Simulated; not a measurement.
Reactions of AlBH₄O, SMILES `[BH2][AlH][OH]`.

Calculated with an electronic-structure code (gas phase, PBE0-D4/def2-TZVP geometries, no zero-point term in ΔE). CCSD(T)/CBS adds triple-zeta CCSD(T) − MP2 to the extrapolated MP2 energy (def2 sets, frozen cores). This one scheme is used for every species. Functionals use def2-TZVPP. def2 core potentials past Kr. For I, Se outer-core shells are correlated without core-valence functions, which leaves a few kJ/mol of doubt a bond. Scalar relativity is left out up to krypton. Each species was taken in one conformer, which may not be the lowest.

```json
{"reaction": "`[BH2][AlH][OH]` + `[SiH3]C[SiH2][SeH]` → `[BH2][AlH][CH2][SiH3]` + `O[SiH2][SeH]`", "PBE-D4 (kJ/mol)": "41", "ωB97M-V (kJ/mol)": "43", "r2SCAN-D4 (kJ/mol)": "39"}
{"reaction": "`[BH2][AlH][OH]` + HI → `[OH][AlH][I]` + BH₃", "PBE-D4 (kJ/mol)": "-174", "ωB97M-V (kJ/mol)": "-187", "r2SCAN-D4 (kJ/mol)": "-188"}
{"reaction": "`[BH2][AlH][OH]` + `FC#CS` → `[OH][AlH][C]#CS` + `BF`", "PBE-D4 (kJ/mol)": "-373", "ωB97M-V (kJ/mol)": "-393", "r2SCAN-D4 (kJ/mol)": "-397"}
{"reaction": "`[BH2][AlH][OH]` + `C[SiH2]O` → `[BH2][AlH][O][SiH2]C` + H₂O", "PBE-D4 (kJ/mol)": "-19", "ωB97M-V (kJ/mol)": "-22", "r2SCAN-D4 (kJ/mol)": "-22"}
{"reaction": "`[BH2][AlH][OH]` + CH₃SH → `[BH2][AlH][S]C` + H₂O", "PBE-D4 (kJ/mol)": "16", "ωB97M-V (kJ/mol)": "28", "r2SCAN-D4 (kJ/mol)": "23"}
{"reaction": "`[BH2][AlH][OH]` → `O[BH][AlH2]`", "PBE-D4 (kJ/mol)": "-6", "ωB97M-V (kJ/mol)": "4", "r2SCAN-D4 (kJ/mol)": "5"}
{"reaction": "`[BH2][AlH][OH]` + H₂ → `[OH][AlH2]` + BH₃", "PBE-D4 (kJ/mol)": "-34", "ωB97M-V (kJ/mol)": "-49", "r2SCAN-D4 (kJ/mol)": "-42"}
{"reaction": "`[BH2][AlH][OH]` + `N[SiH3]` → `[OH][AlH][NH][SiH3]` + BH₃", "PBE-D4 (kJ/mol)": "-117", "ωB97M-V (kJ/mol)": "-133", "r2SCAN-D4 (kJ/mol)": "-132"}
{"reaction": "`[BH2][AlH][OH]` + H₂ → `[BH2][AlH2]` + H₂O", "PBE-D4 (kJ/mol)": "116", "ωB97M-V (kJ/mol)": "122", "r2SCAN-D4 (kJ/mol)": "126"}
{"reaction": "`[BH2][AlH][OH]` + `[OH][AlH][CH2]S` → `B[O][AlH][CH2]S` + `[OH][AlH2]`", "PBE-D4 (kJ/mol)": "-166", "ωB97M-V (kJ/mol)": "-177", "r2SCAN-D4 (kJ/mol)": "-175"}
```

(1) Give the CCSD(T)/CBS values in the same order. (Best estimate.)

Largest T1 diagnostic: 0.014, for `[OH][AlH][C]#CS`.

Answers

(1) Computed: 44, -189, -402, -26, 23, 10, -44, -133, 122, -170 kJ/mol.

Wall-clock times of runs on species here (2 to 13 atoms): PBE-D4/def2-TZVPP single point (23 runs), 0.1 to 4.2 s each; PBE0-D4/def2-TZVPP single point (23 runs), 0.05 to 4.3 s each; B97M-V/def2-TZVPP single point (21 runs), 0.15 to 19 s each; wB97M-V/def2-TZVPP single point (23 runs), 0.15 to 18 s each; CCSD(T)/def2-TZVPP single point (23 runs), 0.1 s to 9.5 min each; PBE0-D4/def2-TZVP vibrational analysis (21 runs), 0.15 s to 3.5 min each. They ran on 2 to 4 threads of various AMD EPYC, Arm Neoverse and Intel Xeon processors (where recorded). Some hosts were shared, so the times are rough. The program was a development build.
